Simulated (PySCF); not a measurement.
Al(H)(Me)2(OH2) (C₂H₉AlO), SMILES O.[CH3][AlH][CH3] (of its parts, which are bonded in the computed structure), neutral, multiplicity 1.

Geometry optimised at ωB97X-D3(BJ)/def2-SVP. The structure was generated by enumeration; whether it is a known compound was not checked.

Two levels are set side by side: PBE/def2-TZVP (PySCF) and ωB97X/def2-TZVP (PySCF). Same geometry, gas phase. Differences are taken from unrounded values.

| quantity | ωB97X |
|---|---|
| orbital gap (eV) | 11.18 |
| highest occupied level (eV) | -9.47 |
| lowest empty level (eV) | 1.70 |
| dipole moment (D) | 4.24 |
| mean polarisability (bohr³) | 59.5 |

### Question
What does PBE give, and how far is it from ωB97X? (Estimate from the structure and the level; the computed values follow.)

### Answer

```csv
quantity,PBE,PBE minus ωB97X
orbital gap (eV),4.46,-6.71
highest occupied level (eV),-5.78,3.70
lowest empty level (eV),-1.31,-3.01
dipole moment (D),4.12,-0.11
mean polarisability (bohr³),63.1,3.5
```

Without exact exchange PBE keeps part of each electron's self-repulsion, which lifts occupied levels and narrows the gap. Loosely held outer electrons make PBE densities more polarisable. Differences between two approximate levels are no errors against the true value.

Rough cost on one machine, each run with all the roots and properties that it gave: ωB97X against PBE within a factor of 2.
